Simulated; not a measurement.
Calculated with an electronic-structure code (gas phase, PBE0-D4/def2-TZVP geometries, no zero-point term in ΔE). CCSD(T)/CBS adds triple-zeta CCSD(T) − MP2 to the extrapolated MP2 energy (def2 sets, frozen cores). This one scheme is used for every species. DFT in def2-TZVPP. B3LYP here is the variant with VWN-RPA as its local correlation; programs differ in this. For Ga outer-core shells are correlated without core-valence functions, which leaves a few kJ/mol of doubt a bond. Scalar relativity is left out up to krypton. Each species was taken in one conformer, which may not be the lowest.

Reaction (cleavage of the B–Ga bond): `[CH3][GaH][B]1CS1` + NH₃ → `NB1CS1` + `[CH3][GaH2]`

```
        level  ΔE (eV)
  LDA (SPW92)    -1.08
      PBE0-D4    -0.97
     B3LYP-D4    -1.02
          PBE    -0.95
       r2SCAN    -0.99
        B3LYP    -1.06
  HF/def2-SVP    -1.31
HF/def2-TZVPP    -1.17
```

(1) What does CCSD(T)/CBS give? (Best estimate.)

Largest T1 diagnostic among the species: 0.015.

Results:

(1) Computed: -0.87 eV. The listed levels differ from it by -0.21, -0.10, -0.15, -0.08, -0.12, -0.19, -0.44, -0.30 eV.

From r2SCAN to r2SCAN0 (25 % exact exchange), in def2-TZVPP and without D4, ΔE moves by −0.04 eV. The D4 term adds +0.03 eV with B3LYP and +0.02 eV with PBE0; it sums over pairs of atoms, weighted by their polarisabilities, and B3LYP, whose exchange is more repulsive, gets the larger term.

CCSD(T)/CBS has its own doubt, a few kJ/mol and more with outer-core shells, so smaller differences from it don't rank the levels.

Wall times of runs on species here (4 to 11 atoms): CCSD(T)/def2-SVP single point (4 runs), 0.51 to 4.5 s each; B3LYP-D4/def2-TZVPP single point (4 runs), 0.83 to 4.4 s each; PBE0-D4/def2-TZVP relaxation (4 runs), 2.4 to 31 s each; PBE0-D4/def2-TZVP vibrational analysis (4 runs), 7.5 s to 1.9 min each. They ran on 2 to 4 threads of various AMD EPYC, Arm Neoverse and Intel Xeon processors (where recorded). Some hosts were shared with other jobs. The program was a development build.
